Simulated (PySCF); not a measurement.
An unknown is described by computed data only.

Formula: C9H21InO.

- Dipole: 5.06 D [B3LYP/def2-SVPD]
- UV, first state: lowest singlet excitation: 3.23 eV (383 nm, f = 0.005) [TDDFT B3LYP/def2-SVPD]
- Triplet: lowest triplet excitation (Tamm–Dancoff): 3.20 eV [TDA B3LYP/def2-SVPD]
- NMR, other nuclei: isotropic shieldings of nuclei other than C and H, by class: -269 (1 O) ppm [GIAO PBE0/pcSseg-1 (def2-TZVP on In)]
- Polarisability: 157.8 au [B3LYP/def2-SVPD]
- UV, strongest line: among the 10 lowest singlet transitions: S4 at 4.82 eV (257 nm, f = 0.031) [TDDFT B3LYP/def2-SVPD]
- Rotational structure: rotational constants A, B, C: 0.778, 0.515, 0.482 GHz [PBE0-D3(BJ)/def2-SVP]
- 13C NMR: chemical shifts (computed TMS as zero) by class: 223.7 (1 C), 32.1 (2 C), 14.1 (3 C), 5.6 (3 C) ppm [GIAO PBE0/pcSseg-1 (def2-TZVP on In)]
- 1H NMR: chemical shifts (computed TMS as zero) by class: 2.28 (6 H), 1.24 (9 H), 0.43 (6 H) ppm [GIAO PBE0/pcSseg-1 (def2-TZVP on In)]

The electronic properties come from PySCF, for the isolated species, density fitting. Levels stand in brackets. The structure is a single PBE0-D3(BJ)/def2-SVP conformer in the gas phase; no vibrational or solvent corrections. Atoms past krypton carry effective core potentials; spin–orbit coupling is left out. NMR values are class means; diastereotopic atoms form classes of their own.

Q: What is the compound? Reason from the data.

A: 9 carbons fall into 4 classes; from least to most shielded: carbon bonded to 2 C and O (223.7 ppm), carbon bonded to C and 3 H (32.1 ppm, 2 C, up to 4.3 ppm apart in this geometry), carbon bonded to C and 3 H (14.1 ppm, 3 C), carbon bonded to C, In and 2 H (5.6 ppm, 3 C, up to 5.0 ppm apart in this geometry). Hydrogen classes from least to most shielded: 6 H on 2 like atoms (carbon bonded to C and 3 H) (2.28 ppm), 9 H on 3 like atoms (carbon bonded to C and 3 H) (1.24 ppm, a mean of values up to 1.2 ppm apart in this geometry), 6 H on 3 like atoms (carbon bonded to C, In and 2 H) (0.43 ppm, a mean of values up to 0.7 ppm apart in this geometry). The other shieldings belong to: -269 ppm, oxygen bonded to C and In. The optimised geometry has point group C1 and is an asymmetric top. Structure: In(OCMe2)Et3, `C[CH2][In]([CH2]C)([CH2]C)<-[O]=C(C)C`. The assignments are read from this structure; whether some other isomer fits the data as well wasn't checked. NMR values of atoms bound to In lack the spin–orbit term that these neighbours bring.

Wall-clock times with 32 atoms in the input: PBE0/pcSseg-1 In:def2-TZVP NMR shielding, 2.3 min; TDDFT B3LYP/def2-SVPD, 3.4 min; PBE0-D3(BJ)/def2-SVP geometry optimisation, 11 min. They ran on 2 threads of Intel Xeon Platinum 8259CL. Each time covers all that its run computed. The hosts were shared, so the times are rough.
